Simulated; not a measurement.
Results at the PBE0-D4/def2-TZVP geometry: HOMO energy (ωB97M-V/def2-TZVPP) -9.81 eV; HOMO–LUMO gap (ωB97M-V/def2-TZVPP) 12.04 eV; HOMO–LUMO gap (B3LYP/def2-TZVPP) 7.72 eV.

Each molecule was computed in one conformer, which needn't be the lowest.

(1) Which molecule gave them?
A. `C[SiH2]OCO`
B. `OCC[SiH2]O`
C. `OC(O)C[SiH3]`
D. `OCOC[SiH3]`

Results:

(1) D. The others give `C[SiH2]OCO`: -10.61, 12.94, 8.52; `OC(O)C[SiH3]`: -10.68, 12.85, 8.37; `OCC[SiH2]O`: -10.30, 12.32, 8.00.

B3LYP here is the variant with VWN-RPA as its local correlation; programs differ in this.

Wall time of a run on species here: PBE0-D4/def2-TZVP vibrational analysis, 3.5 min. It ran on 4 threads (processor not recorded). Development build of the program.
